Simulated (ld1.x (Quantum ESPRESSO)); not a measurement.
# Pseudopotential generation for La (Z = 57): TM, PW91, scalar-relativistic.

```json
{"Element": "La", "Generator": "ld1.x (Quantum ESPRESSO) 7.5", "Type": "norm-conserving Troullier–Martins (Kleinman–Bylander form)", "Functional": "PW91", "Relativity": "scalar-relativistic", "Frozen core": "[Kr] 4d10", "Valence charge": "11", "Reference configuration": "4f0 5s2 5p6 5d1 6s2 6p0", "Partial waves": "5s (bound): rc 2.10 bohr; 5p (bound): rc 3.10 bohr; 5d (bound): rc 3.35 bohr; 4f (bound, empty): rc 0.95 bohr", "Local potential": "all-electron potential smoothed inside 2.80 bohr (lloc = -1)", "Core correction": "a·sin(br)/r model core inside 0.65 bohr"}
```

Occupied shells without a wave of their own: 6s. They enter only through the test configuration that unscreens the potential, and ld1.x also counts them in the model core charge.

All-electron outer shells of the reference configuration (PW91, scalar-relativistic, ld1.x):

```json
{"shell": "4p", "level (eV)": "-200.03", "outermost node (bohr)": "0.34", "outermost maximum (bohr)": "0.63"}
{"shell": "4d", "level (eV)": "-103.90", "outermost node (bohr)": "0.32", "outermost maximum (bohr)": "0.68"}
{"shell": "5s", "level (eV)": "-38.98", "outermost node (bohr)": "0.77", "outermost maximum (bohr)": "1.41"}
{"shell": "5p", "level (eV)": "-22.43", "outermost node (bohr)": "0.83", "outermost maximum (bohr)": "1.58"}
{"shell": "4f", "level (eV)": "-4.41", "outermost node (bohr)": "–", "outermost maximum (bohr)": "0.75"}
{"shell": "6s", "level (eV)": "-3.72", "outermost node (bohr)": "1.86", "outermost maximum (bohr)": "3.79"}
{"shell": "5d", "level (eV)": "-3.13", "outermost node (bohr)": "0.95", "outermost maximum (bohr)": "2.21"}
{"shell": "6p", "level (eV)": "-1.38", "outermost node (bohr)": "2.21", "outermost maximum (bohr)": "4.93"}
```

(1) Does the potential have ghost states?

(2) Tests: 4f0 5s2 5p6 5d1 6s1 6p0; 4f0 5s2 5p6 5d1 6s0 6p0; 4f0 5s2 5p6 5d0 6s0 6p0; 4f0 5s2 5p6 5d1.5 6s1.5 6p0; 4f1 5s2 5p6 5d0 6s1 6p0; 4f0 5s2 5p6 5d1 6s1.5 6p0; 4f0 5s2 5p5 5d1 6s2 6p0. Which has the largest error in its energy relative to the reference configuration, and how large is it?

Answers

(1) Ghost state, extra bound levels that the all-electron valence spectrum of the same l lacks: p at -5.5 eV. A true bound ghost makes a file unfit for plane-wave use. The logarithmic derivative shows an extra or strongly shifted pseudo pole above the reference energy (p near -0.09 Ry).

(2) 4f0 5s2 5p6 5d0 6s0 6p0, with +1044 meV (all-electron minus pseudo) on +35.94 eV.

ld1.x takes every shell without a wave as core, so the model core holds the 6s electrons as well and exchange and correlation see them twice. This cancels in the reference configuration, but the file is broken for other ones, and its errors say nothing about a proper core correction.

The run behind this took 2.4 s of wall time on one thread (processor not recorded).
